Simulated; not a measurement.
Rf2.75+, configuration [Rn] 5f14 6d(up 0.5, down 0.5) 7s(up 0.25, down 0) (fractional occupations, a model configuration). Calculated with a radial shooting solver on a logarithmic mesh with Libxc functionals: scalar-relativistic Kohn-Sham, SCAN, spin-polarised, spherical densities, finite nucleus; meta-GGA in the generalised Kohn-Sham scheme; Fermi nuclear charge, rms radius 5.95 fm (estimated from 0.836 A^(1/3) + 0.57 fm).

Radial electron density D(r) = 4 pi r^2 rho(r):

```
   r/bohr * D(r) (the largest magnitude, 211, reaches the edge; | marks zero)
 0.002281 |                        *
 0.003116 |                               *
 0.004257 |                                     *
 0.005815 |                                        *
 0.007945 |                                       *
  0.01085 |                                    *
  0.01471 |                                  *
   0.0201 |                                       *
  0.02745 |                                                  *
  0.03751 |                                                      *
  0.05124 |                                              *
     0.07 |                                            *
  0.09563 |                                                     *
   0.1296 |                                             *
   0.1771 |                                   *
   0.2419 |                                        *
   0.3305 |                          *
   0.4515 |              *
   0.6168 |              *
   0.8426 |         *
    1.142 |    *
     1.56 | *
    2.131 |*
    2.912 *
    3.978 *
    5.435 *
    7.424 *
```

D(r) has 5 maxima, at r = 0.00650, 0.0352, 0.100, 0.240, 0.556 bohr, and minima at 0.0140, 0.0621, 0.173, 0.477 bohr, inside which lie 1.80, 10.63, 30.22, 63.22 electrons.

Cost: the calculation behind this took 0.3 s of wall time on one thread (processor not recorded).
